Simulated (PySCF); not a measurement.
**How methods differ on the ionisation energy of Pu⁶⁷⁺**

Pu⁶⁷⁺ [Ar] 3d9 (2D) → Pu⁶⁸⁺ [Ar] 3d8 (3F), as a difference of total energies. Calculation: PySCF 2.14, in an even-tempered Gaussian basis (17 s from 20 bohr⁻², ratio 2.5; 13 p from 26 bohr⁻², ratio 2.5; 7 d from 26 bohr⁻², ratio 2.5; 4 f from 110 bohr⁻², ratio 2.7; 3 g from 160 bohr⁻², ratio 2.7); the spin-free X2C one-electron Hamiltonian (Gaussian nucleus). Correlated levels: outer shells: [Ne] frozen; virtual orbitals above 40 to 60 times the deepest correlated orbital energy dropped. The calculations carry no spin-orbit coupling.

| method | ionisation energy (eV) |
| --- | --- |
| UHF | 8080.5 |
| LDA | 8079.1 |
| PBE | 8077.7 |
| PBE0 | 8079.0 |
| r2SCAN | 8077.5 |
| PBEsol | 8077.8 |
| B2PLYP | 8080.1 |
| MP2 (outer shells) | 8082.3 |
| SCS-MP2 (outer shells) | 8082.0 |

Spin-orbit coupling is strong in these open shells (close to jj coupling). The scalar numbers leave it out and a first-order estimate fails, so it can dominate the gap to the real levels.

Breit and QED terms and the two-electron picture change are absent.

For comparison: 7990 ± 40 eV (theoretical estimate listed by NIST; NIST Atomic Spectra Database, ionization energies).
